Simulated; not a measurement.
The numbers below are computed, except where a source is named.
Fm30+, 70 electrons, occupied as [Xe] 4f14 5d2. Level of theory: Dirac Kohn-Sham, BLYP, spin-unpolarised, spherical densities, finite nucleus; open shells fill j = l - 1/2 first; Fermi nuclear charge, rms radius 5.89 fm (estimated from 0.836 A^(1/3) + 0.57 fm) (a radial shooting solver on a logarithmic mesh with Libxc functionals).

X-ray form factor f0, the Fourier transform of the density (f0(0) = 70):

| sin(theta)/lambda (1/angstrom) | f0 (electrons) |
|---|---|
| 0.05 | 69.860 |
| 0.1 | 69.445 |
| 0.15 | 68.763 |
| 0.2 | 67.830 |
| 0.25 | 66.667 |
| 0.3 | 65.298 |
| 0.4 | 62.057 |
| 0.5 | 58.348 |
| 0.6 | 54.412 |
| 0.8 | 46.638 |
| 1 | 39.783 |
| 1.25 | 32.902 |
| 1.5 | 27.595 |
| 2 | 20.207 |

Time and hardware: the calculation behind this took 0.13 s (wall time) on one thread (processor not recorded).
